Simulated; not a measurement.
**A relaxation, step by step**

CH3FOSi (SMILES [C-]#[O+].[SiH3]F), closed shell, PBE0-D4/def2-TZVP. Settings:

```yaml
hamiltonian: {xc: pbe0, dispersion: d4}
relax: {f_tol: 0.005, max_steps: 200}
```

Start (the SMILES describes the start alone):

```xyz
7
angstrom
C -0.4716 -0.2389 -2.8119
O 0.4905 0.1868 -2.3661
Si 0.0256 0.0304 1.0575
F -1.0759 -0.7668 0.1373
H -0.4156 -0.0332 2.4906
H 0.0869 1.4574 0.5977
H 1.3601 -0.6357 0.8950
```

| step | energy less the last (meV) | largest force component (eV/Å) |
| --- | --- | --- |
| 1 | 64.2 | 1.831 |
| 2 | 12.7 | 0.604 |
| 3 | 2.0 | 0.155 |
| 4 | 0.8 | 0.174 |
| 5 | 0.5 | 0.057 |
| 6 | 0.4 | 0.017 |
| 7 | 0.4 | 0.009 |
| 8 | 0.3 | 0.087 |
| 9 | 0.2 | 0.032 |
| 10 | 0.1 | 0.003 |
| 11 | 0.0 | 0.008 |
| 12 | 0.0 | 0.043 |
| 13 | 0.0 | 0.007 |
| 14 | 0.0 | 0.001 |

Step 5, positions (Å) and forces (eV/Å):

| atom | x | y | z | Fx | Fy | Fz |
| --- | --- | --- | --- | --- | --- | --- |
| C1 | -0.423 | -0.235 | -3.047 | 0.057 | 0.026 | 0.039 |
| O2 | 0.436 | 0.172 | -2.446 | -0.056 | -0.027 | -0.038 |
| Si3 | 0.027 | 0.034 | 1.121 | -0.011 | -0.004 | -0.002 |
| F4 | -1.059 | -0.744 | 0.238 | -0.002 | -0.001 | -0.005 |
| H5 | -0.401 | -0.034 | 2.537 | 0.004 | 0.001 | 0.007 |
| H6 | 0.082 | 1.439 | 0.658 | 0.002 | 0.005 | 0.000 |
| H7 | 1.338 | -0.631 | 0.939 | 0.005 | 0.000 | -0.002 |

Step 6, positions (Å) and forces (eV/Å):

```csv
atom,x,y,z,Fx,Fy,Fz
C1,-0.416,-0.237,-3.053,-0.001,-0.002,-0.001
O2,0.430,0.171,-2.436,0.003,0.001,0.001
Si3,0.026,0.033,1.119,0.017,0.014,0.015
F4,-1.062,-0.743,0.239,-0.015,-0.010,-0.011
H5,-0.397,-0.035,2.538,0.000,-0.001,-0.001
H6,0.082,1.440,0.659,-0.002,0.000,0.000
H7,1.337,-0.630,0.934,-0.002,-0.002,-0.003
```

Step 7, positions (Å) and forces (eV/Å):

| atom | x | y | z | Fx | Fy | Fz |
| --- | --- | --- | --- | --- | --- | --- |
| C1 | -0.410 | -0.243 | -3.048 | -0.004 | -0.003 | -0.003 |
| O2 | 0.433 | 0.173 | -2.433 | 0.005 | 0.002 | 0.003 |
| Si3 | 0.024 | 0.034 | 1.118 | 0.009 | 0.007 | 0.007 |
| F4 | -1.069 | -0.739 | 0.240 | -0.003 | -0.002 | -0.001 |
| H5 | -0.391 | -0.038 | 2.539 | 0.000 | -0.002 | -0.004 |
| H6 | 0.079 | 1.443 | 0.662 | -0.003 | -0.003 | 0.001 |
| H7 | 1.334 | -0.630 | 0.923 | -0.005 | 0.000 | -0.002 |

Last step (14):

```
7
angstrom
C -0.3453 -0.3188 -3.0444
O 0.4426 0.1697 -2.4091
Si 0.0112 0.0490 1.1119
F -1.1313 -0.6716 0.2516
H -0.3322 -0.0978 2.5460
H 0.0507 1.4794 0.7292
H 1.3042 -0.6099 0.8150
```

Hardware: 4 CPU threads of an Intel Xeon Platinum 8259CL, shared host. Wall time about 19 s.
